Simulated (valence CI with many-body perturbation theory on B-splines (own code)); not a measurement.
# Forbidden lines of Md¹⁸⁺

Method: valence CI with perturbative core correlation (CI+MBPT): five valence electrons over a frozen Dirac-Fock core [Xe] 4f14 5d10, radial functions for each j: 7 s, 7 p, 7 d, 7 f, 4 g, 2 h, with the one-electron correlation potential Σ1, the two-electron term Σ2, the three-electron term Σ3, Breit, model QED; selected CI, second order for the rest (own B-spline code, finite nucleus).

No measured levels were compared; by estimate terms of the open shell hold to a few per cent of their energy, and close levels can change places; configurations with another count of f electrons can be misplaced by thousands of cm⁻¹. Core correlation moves these levels by up to 21000 cm⁻¹, and in measured spectra 5 to 20 % of such shifts remained as error; rates that hang on mixing are uncertain with them. Among the levels kept, up to 600 cm⁻¹ of a level comes from second order outside the variational space, and about a tenth of that is noise between levels of different J, which matters for small intervals. Only levels of the ground parity were solved; by the run's estimate the other parity begins above the list, which can be wrong where configurations are misplaced.

Lines 51 to 100 of 120 in falling wavelength, among levels below 13.300 eV, chosen from the decays that carry over 1 % of a level's rate. Wavelengths and rates use the calculated energies, so an error of 2000 cm⁻¹ moves a line at 408.7 nm by 8.2 % and its rate by three times that or more. Electric multipoles are in the length gauge, E1 and E2 with the static RPA response of the core. S is in atomic units (e²a₀⁴ for E2 and M2, e²a₀⁶ for E3), for M1 in squared Bohr magnetons. Weak lines are less certain than strong ones. Lines between different terms over intervals too small for the method are left out, as are lines whose strength nearly cancels. Where a level lies close to another of its J and parity, the split of strength between their lines is uncertain.

Levels are named by their leading jj configuration (3d3/2^4 stands for four electrons in 3d with j = 3/2), which in mixed levels can hold well under half, so a name can repeat and another be missing. Letters in brackets count levels of one name in rising energy.

```csv
λ vac (nm),Upper,Lower,Type,A (s⁻¹),S (a.u.)
408.7,(5f5/2 5f7/2^2 6s^2) J=11/2 [b],(5f5/2^2 5f7/2 6s^2) J=11/2 [b],M1,1.51e+02,4.58e+00
406.4,(5f5/2 5f7/2^2 6s^2) J=7/2 [b],(5f5/2^2 5f7/2 6s^2) J=5/2 [b],M1,1.62e+02,3.22e+00
400.8,(5f5/2^2 5f7/2 6s^2) J=3/2 [b],(5f5/2^3 6s^2) J=5/2,M1,8.00e+01,7.63e-01
398.3,(5f5/2 5f7/2^2 6s^2) J=9/2 [c],(5f5/2^2 5f7/2 6s^2) J=11/2 [b],M1,4.15e+00,9.71e-02
393.4,(5f5/2 5f7/2^2 6s^2) J=7/2 [a],(5f5/2^2 5f7/2 6s^2) J=5/2 [a],M1,1.89e+02,3.40e+00
392.5,(5f5/2 5f7/2^2 6s^2) J=13/2 [b],(5f5/2 5f7/2^2 6s^2) J=13/2 [a],M1,2.96e+01,9.28e-01
392.2,(5f5/2^2 6s^2 6p1/2) J=5/2,(5f5/2^2 5f7/2 6s^2) J=7/2 [a],M1,2.88e+00,3.86e-02
388.1,(5f5/2^2 5f7/2 6s^2) J=5/2 [b],(5f5/2^3 6s^2) J=5/2,M1,1.18e+02,1.53e+00
385.2,(5f5/2 5f7/2^2 6s^2) J=11/2 [b],(5f5/2^2 6s^2 6p1/2) J=9/2,M1,3.21e+01,8.17e-01
377.5,(5f5/2 5f7/2^2 6s^2) J=5/2 [a],(5f5/2^2 5f7/2 6s^2) J=7/2 [b],M1,4.26e+01,5.09e-01
376.0,(5f5/2 5f7/2^2 6s^2) J=9/2 [c],(5f5/2^2 6s^2 6p1/2) J=9/2,M1,1.56e+01,3.07e-01
361.2,(5f5/2^2 6s^2 6p1/2) J=7/2,(5f5/2^2 5f7/2 6s^2) J=7/2 [a],M1,5.48e+01,7.67e-01
351.8,(5f5/2^2 6s^2 6p1/2) J=5/2,(5f5/2^2 5f7/2 6s^2) J=3/2 [a],M1,2.42e+00,2.34e-02
349.9,(5f5/2 5f7/2^2 6s^2) J=13/2 [b],(5f5/2^2 5f7/2 6s^2) J=11/2 [b],M1,8.22e+01,1.83e+00
346.8,(5f5/2^3 6s^2) J=5/2,(5f5/2^3 6s^2) J=9/2,E2,1.28e-01,3.43e-01
345.9,(5f5/2 5f7/2^2 6s^2) J=3/2 [a],(5f5/2^2 5f7/2 6s^2) J=5/2 [a],M1,5.88e+01,3.61e-01
342.0,(5f5/2^2 6s^2 6p1/2) J=9/2,(5f5/2^2 5f7/2 6s^2) J=11/2 [a],M1,3.99e+00,5.92e-02
337.3,(5f5/2^2 6s^2 6p1/2) J=7/2,(5f5/2^2 5f7/2 6s^2) J=5/2 [a],M1,1.86e+02,2.12e+00
336.3,(5f5/2 5f7/2^2 6s^2) J=15/2,(5f5/2^2 5f7/2 6s^2) J=13/2,M1,1.99e+02,4.49e+00
334.7,(5f5/2 5f7/2^2 6s^2) J=3/2 [a],(5f5/2^2 5f7/2 6s^2) J=3/2 [a],M1,4.18e+02,2.33e+00
327.7,(5f5/2 5f7/2^2 6s^2) J=7/2 [a],(5f5/2^2 5f7/2 6s^2) J=9/2,M1,4.76e+00,4.97e-02
327.6,(5f5/2 5f7/2^2 6s^2) J=9/2 [c],(5f5/2^2 5f7/2 6s^2) J=7/2 [b],M1,2.52e+02,3.28e+00
326.2,(5f5/2 5f7/2^2 6s^2) J=9/2 [b],(5f5/2^2 5f7/2 6s^2) J=9/2,M1,2.86e+02,3.68e+00
325.4,(5f5/2^2 5f7/2 6s^2) J=11/2 [b],(5f5/2^2 5f7/2 6s^2) J=11/2 [a],M1,2.19e+01,3.35e-01
314.6,(5f5/2 5f7/2^2 6s^2) J=7/2 [b],(5f5/2^2 5f7/2 6s^2) J=7/2 [b],M1,2.24e+01,2.07e-01
313.3,(5f5/2 5f7/2^2 6s^2) J=11/2 [a],(5f5/2^2 5f7/2 6s^2) J=13/2,M1,3.85e+01,5.26e-01
300.0,(5f5/2 5f7/2^2 6s^2) J=5/2 [a],(5f5/2^2 5f7/2 6s^2) J=7/2 [a],M1,1.34e+02,8.07e-01
298.3,(5f5/2^2 5f7/2 6s^2) J=9/2,(5f5/2^3 6s^2) J=9/2,M1,2.79e+02,2.74e+00
295.6,(5f5/2 5f7/2^2 6s^2) J=13/2 [a],(5f5/2^2 5f7/2 6s^2) J=11/2 [a],M1,5.48e+02,7.35e+00
294.4,(5f5/2 5f7/2 6s^2 6p1/2) J=9/2 [a],(5f5/2^2 6s^2 6p1/2) J=9/2,M1,8.36e+01,7.91e-01
289.0,(5f5/2 5f7/2^2 6s^2) J=13/2 [b],(5f5/2^2 5f7/2 6s^2) J=15/2,M1,3.36e+01,4.21e-01
287.8,(5f5/2 5f7/2^2 6s^2) J=11/2 [a],(5f5/2^2 5f7/2 6s^2) J=9/2,M1,2.00e+02,2.13e+00
285.9,(5f5/2 5f7/2^2 6s^2) J=9/2 [a],(5f5/2^2 5f7/2 6s^2) J=11/2 [a],M1,1.02e+01,8.83e-02
283.4,(5f5/2 5f7/2^2 6s^2) J=5/2 [a],(5f5/2^2 5f7/2 6s^2) J=5/2 [a],M1,5.59e+01,2.83e-01
275.8,(5f5/2 5f7/2^2 6s^2) J=5/2 [a],(5f5/2^2 5f7/2 6s^2) J=3/2 [a],M1,1.07e+02,5.01e-01
272.7,(5f5/2^2 6s^2 6p1/2) J=3/2,(5f5/2^2 5f7/2 6s^2) J=5/2 [a],M1,4.74e+00,1.43e-02
268.8,(5f5/2^2 5f7/2 6s^2) J=3/2 [b],(5f5/2^3 6s^2) J=3/2,M1,1.71e+01,4.92e-02
268.5,(5f5/2^2 6s^2 6p1/2) J=5/2,(5f5/2^3 6s^2) J=5/2,M1,5.03e+00,2.16e-02
267.6,(5f5/2 5f7/2^2 6s^2) J=9/2 [c],(5f5/2^2 5f7/2 6s^2) J=7/2 [a],M1,7.06e+00,5.02e-02
265.7,(5f5/2^2 6s^2 6p1/2) J=3/2,(5f5/2^2 5f7/2 6s^2) J=3/2 [a],M1,3.24e+01,9.03e-02
263.1,(5f5/2^2 5f7/2 6s^2) J=5/2 [b],(5f5/2^3 6s^2) J=3/2,M1,1.18e+02,4.77e-01
260.5,(5f5/2^2 5f7/2 6s^2) J=1/2,(5f5/2^3 6s^2) J=3/2,M1,2.62e+02,3.43e-01
258.9,(5f5/2 5f7/2^2 6s^2) J=7/2 [b],(5f5/2^2 5f7/2 6s^2) J=7/2 [a],M1,6.04e+00,3.11e-02
255.6,(5f5/2 5f7/2^2 6s^2) J=1/2,(5f5/2^2 5f7/2 6s^2) J=3/2 [a],M1,6.53e+01,8.09e-02
253.6,(5f5/2^2 6s^2 6p1/2) J=7/2,(5f5/2^3 6s^2) J=5/2,M1,6.87e+00,3.33e-02
246.4,(5f5/2^2 5f7/2 6s^2) J=7/2 [a],(5f5/2^3 6s^2) J=9/2,M1,5.52e+01,2.45e-01
244.1,(5f5/2 5f7/2^2 6s^2) J=11/2 [b],(5f5/2^2 5f7/2 6s^2) J=13/2,M1,2.75e+01,1.78e-01
237.7,(5f5/2 5f7/2^2 6s^2) J=9/2 [b],(5f5/2^2 5f7/2 6s^2) J=11/2 [a],M1,8.02e+01,3.99e-01
228.4,(5f5/2 5f7/2^2 6s^2) J=11/2 [b],(5f5/2^2 5f7/2 6s^2) J=9/2,M1,1.39e+01,7.38e-02
221.9,(5f5/2 5f7/2^2 6s^2) J=13/2 [b],(5f5/2^2 5f7/2 6s^2) J=13/2,M1,6.61e+01,3.75e-01
```

Timing: the run behind this took 17 min of wall time on one thread of Arm Neoverse V1. The host was shared, so the time is rough.
